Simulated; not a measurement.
Task: Sg II, 105 electrons, occupied as [Hg] 5f14 6p5 6d3 7s2 6f1 (not the ground configuration). Calculated with a radial shooting solver on a logarithmic mesh with Libxc functionals: Dirac Kohn-Sham, PW91, spin-unpolarised, spherical densities, finite nucleus; open shells fill j = l - 1/2 first; Fermi nuclear charge, rms radius 5.97 fm (estimated from 0.836 A^(1/3) + 0.57 fm).

Spin-orbit splittings of the eigenvalues, e(l+1/2) - e(l-1/2), with zeta = 2 splitting/(2l+1) and mean radii in bohr:

| shell | occ. | splitting (eV) | zeta (eV) | <r> j=l-1/2 | <r> j=l+1/2 |
|---|---|---|---|---|---|
| 2p | 6 | 7972 | 5315 | 0.03522 | 0.04757 |
| 3p | 6 | ? | ? | 0.1092 | 0.1313 |
| 3d | 10 | 346.9 | 138.8 | 0.1122 | 0.1184 |
| 4p | 6 | 529.9 | 353.3 | 0.2488 | 0.2898 |
| 4d | 10 | 90.32 | 36.13 | 0.2820 | 0.2933 |
| 4f | 14 | 25.92 | 7.404 | 0.2738 | 0.2791 |
| 5p | 6 | 144.5 | 96.32 | 0.5180 | 0.6018 |
| 5d | 10 | 21.00 | 8.398 | 0.6468 | 0.6738 |
| 5f | 14 | 3.730 | 1.066 | 0.8477 | 0.8706 |
| 6p | 5 | 25.76 | 17.17 | 1.174 | 1.419 |
| 6d | 3 | 1.893 | 0.7572 | 1.935 | 2.051 |
| 6f | 1 | 0.007946 | 0.002270 | 7.849 | 7.894 |

Estimate the 3p splitting.

Result: 1903 eV (zeta = 1269 eV).

Run time: the run behind this took 0.31 s of wall time on one thread (processor not recorded).
